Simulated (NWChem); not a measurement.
System: BNH3F3; SMILES of its parts FB(F)F.N

NWChem input:

```
start job
memory heap 200 mb stack 900 mb global 1100 mb
geometry units angstroms
  B     -0.017090     0.083719     0.107068
  F      1.204481     0.134651     0.679654
  F     -0.957525    -0.531359     0.855358
  F     -0.420333     1.246089    -0.448794
  N      0.197156    -0.966108    -1.235694
  H     -0.682300    -1.017691    -1.742179
  H      0.463162    -1.881757    -0.883679
  H      0.929705    -0.581626    -1.825864
end
basis spherical
  * library 6-31g*
end
dft
  xc b3lyp
  iterations 150
end
driver
  maxiter 120
end
task dft optimize
task dft freq
```

The level has its own optimisation; frequencies are unscaled.

Give the results of this calculation. (B3LYP/6-31G* (spherical d).) Quantities: r B–F (Å); r B–N (Å); r H–N (Å); highest harmonic frequency (cm⁻¹); lowest (cm⁻¹); zero-point energy (kcal/mol); dipole (D).


| Property | Value |
|---|---|
| r B–F (Å) | 1.369 |
| r B–N (Å) | 1.716 |
| r H–N (Å) | 1.021 |
| highest harmonic frequency (cm⁻¹) | 3574 |
| lowest (cm⁻¹) | 139 |
| zero-point energy (kcal/mol) | 33.0 |
| dipole (D) | 5.96 |
